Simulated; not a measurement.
Values are calculated unless marked as measured or tabulated.
Q: Bh2+, 105 electrons, occupied as [Rn] 5f14 6d4 7s1 (the NIST ground configuration). Code: a radial shooting solver on a logarithmic mesh with Libxc functionals. Model: scalar-relativistic Kohn-Sham, B86b exchange with PBE correlation, spin-polarised, spherical densities, finite nucleus; open shells are filled with parallel spins first (spin-orbit coupling, left out, can overturn this in heavy ions); Fermi nuclear charge, rms radius 5.97 fm (estimated from 0.836 A^(1/3) + 0.57 fm). Some entries of the table are withheld. Estimate them.

| orbital | occ. | eigenvalue (eV) | <1/r> (bohr^-1) |
|---|---|---|---|
| 1s up | 1 | -169894.7 | 166.8 |
| 1s down | 1 | -169894.6 | 166.8 |
| 2s up | 1 | -33837.69 | 39.42 |
| 2s down | 1 | -33837.58 | 39.42 |
| 2p up | 3 | -26230.48 | 29.47 |
| 2p down | 3 | -26230.38 | 29.47 |
| 3s up | 1 | -8959.130 | 14.21 |
| 3s down | 1 | -8959.092 | 14.21 |
| 3p up | 3 | -6914.087 | 11.50 |
| 3p down | 3 | -6914.050 | 11.50 |
| 3d up | 5 | -5547.093 | 10.43 |
| 3d down | 5 | -5547.020 | 10.43 |
| 4s up | 1 | -2499.283 | 6.229 |
| 4s down | 1 | -2499.191 | 6.229 |
| 4p up | 3 | -1836.042 | 5.192 |
| 4p down | 3 | -1835.957 | 5.192 |
| 4d up | 5 | -1315.143 | 4.662 |
| 4d down | 5 | -1315.042 | 4.662 |
| 4f up | 7 | -813.0628 | 4.313 |
| 4f down | 7 | -812.9677 | 4.313 |
| 5s up | 1 | -626.5353 | 2.926 |
| 5s down | 1 | -626.3159 | 2.926 |
| 5p up | 3 | -409.2437 | 2.433 |
| 5p down | 3 | -409.0545 | 2.432 |
| 5d up | 5 | -224.3251 | 2.063 |
| 5d down | 5 | -224.1329 | 2.063 |
| 6s up | 1 | -116.5112 | 1.278 |
| 6s down | 1 | -115.4572 | 1.287 |
| 6p up | 3 | -63.0715 | 0.9777 |
| 6p down | 3 | -60.9586 | 0.9920 |
| 5f up | 7 | -55.0301 | 1.572 |
| 5f down | 7 | -54.5066 | 1.581 |
| 7s up | 1 | -23.9046 | (1) |
| 6d up | 4 | -22.7934 | 0.6461 |
| 7s down | 0 | -20.6234 | (2) |
| 6d down | 0 | -19.5574 | 0.6531 |

A: 
(1) 7s up <1/r> (bohr^-1): 0.4977
(2) 7s down <1/r> (bohr^-1): 0.4897

Cost: the run behind this took 0.38 s (wall time) on one thread of AMD EPYC 7R43. The host was shared, so the time is rough.
